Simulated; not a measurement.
HN, triplet, at a GFN2-xTB geometry; HF/aug-cc-pVDZ.

Starting point, a job that works:

The program was given this input:
Input:
```yaml
crystal:
  periodic: [false, false, false]
  atoms:
    - {symbol: N, position_ang: [-0.00000000, -0.00000000, -0.12795737]}
    - {symbol: H, position_ang: [0.00000000, 0.00000000, 0.89570158]}
basis:
  gaussian:
    orbitals: aug-cc-pVDZ
hamiltonian:
  xc: hf
magnetization: {spin_polarized: true, initial_magnetization: 2}
```

It converges to -54.97204 Eh.

Edit:
Input:
```diff
   gaussian:
-    orbitals: aug-cc-pVDZ
+  orbitals: aug-cc-pVDZ
 hamiltonian:
```

Problem. What does the program do after this edit?

Solution. The block under gaussian lost its indent. The program stops before any SCF cycle: `Error: YAML parse error: error: line 7 column 11: 'gaussian:' is empty; name the basis at 'orbitals', or remove the key`.

Edit:
```diff
   xc: hf
-magnetization: {spin_polarized: true, initial_magnetization: 2}
```

Problem. What does the program do after this edit?

Solution. The magnetization block was left out for an open shell. The run ends without an error, but with the wrong result: -54.86585 Eh against -54.97204 Eh for the correct input (66.6 kcal/mol). Signs: <S^2> 0.00 in place of 2.02.

Edit:
Input:
```diff
-    - {symbol: H, position_ang: [0.00000000, 0.00000000, 0.89570158]}
+    - {symbol: H, position_ang: [0.00000000, 0.00000000, 0.17914031]}
 basis:
```

Problem. Predict the outcome of the edited job.

Solution. Two atoms were placed far too close. The run ends without an error, but with the wrong result: -51.42890 Eh against -54.97204 Eh for the correct input (3.54 Eh). The sign is the far higher energy; <S^2> (2.01 in place of 2.02) still shows a normal triplet and gives no warning.

Edit:
```diff
   atoms:
-    - {symbol: N, position_ang: [-0.00000000, -0.00000000, -0.12795737]}
+    - {symbol: N, position: [-0.00000000, -0.00000000, -0.12795737]}
```

Problem. Predict the outcome of the edited job.

Solution. position was typed without its unit. The program stops before any SCF cycle: `Error: invalid value for 'crystal.atoms': an atom of a molecule in open space has symbol and position_ang alone`.
